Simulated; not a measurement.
Species: Nd+. Configuration: [Xe] 4f4 6s1.

Calculated with a radial shooting solver on a logarithmic mesh with Libxc functionals: Dirac Kohn-Sham, exchange-only B88, spin-unpolarised, spherical densities, finite nucleus; open shells fill j = l - 1/2 first; Fermi nuclear charge, rms radius 4.9123 fm.

Energy parts (eV):
total: -261960.60
kinetic: 282566.75
electron-nucleus: -639839.23
Hartree: 101316.01
exchange: -6004.12

Orbitals (lengths in bohr, moments of r in powers of bohr; r(max) is where P^2 peaks; r(90%) holds 90 % of the orbital's charge):
orbital,occ.,eigenvalue (eV),<r>,r(90%),r(max),small-component weight
1s1/2,2,-43367.54,0.02363,0.0426,0.01510,4.95e-02
2s1/2,2,-7015.235,0.1005,0.156,0.08565,1.08e-02
2p1/2,2,-6637.898,0.08421,0.139,0.06507,1.09e-02
2p3/2,4,-6117.624,0.09062,0.147,0.07052,1.02e-02
3s1/2,2,-1525.200,0.2660,0.391,0.2440,3.35e-03
3p1/2,2,-1363.930,0.2556,0.384,0.2308,3.30e-03
3p3/2,4,-1260.092,0.2681,0.402,0.2425,3.10e-03
3d3/2,4,-978.9677,0.2394,0.374,0.1941,2.98e-03
3d5/2,6,-956.5177,0.2433,0.380,0.1974,2.93e-03
4s1/2,2,-306.8223,0.6074,0.873,0.5655,1.04e-03
4p1/2,2,-245.9683,0.6238,0.908,0.5729,9.74e-04
4p3/2,4,-223.4326,0.6521,0.949,0.5979,9.08e-04
4d3/2,4,-123.4000,0.7017,1.06,0.6140,7.55e-04
4d5/2,6,-119.4214,0.7118,1.07,0.6222,7.37e-04
4f5/2,4,-6.6516,1.113,1.99,0.6607,3.68e-04
4f7/2,0,-6.2510,1.135,2.04,0.6660,3.60e-04
5s1/2,2,-45.2243,1.475,2.13,1.321,2.20e-04
5p1/2,2,-29.0387,1.668,2.45,1.449,1.72e-04
5p3/2,4,-26.0165,1.761,2.59,1.523,1.55e-04
5d3/2,0,-6.6326,2.931,4.67,2.181,5.67e-05
5d5/2,0,-6.4368,2.999,4.78,2.230,5.40e-05
6s1/2,1,-7.6549,4.086,5.93,3.578,2.96e-05
6p1/2,0,-4.9991,5.098,7.45,4.430,1.90e-05
6p3/2,0,-4.7299,5.330,7.77,4.649,1.76e-05

The highest occupied level is 4f5/2 at -6.652 eV. For comparison, the ionisation energy in NIST's Atomic Spectra Database is 10.78 eV (semi-empirical). In exact Kohn-Sham theory the highest level is minus the ionisation energy, but local and semilocal functionals leave it too shallow, through self-interaction and a potential that decays too fast; potentials with the right tail come closer. The density falls to 0.001 e/bohr^3 at r = 4.62 bohr.

Beside tabulated values, note that spin-unpolarised runs miss the spin-polarisation part of the exchange energy of open shells.

Run time: the run behind this took 0.18 s (wall time) on one thread (processor not recorded).
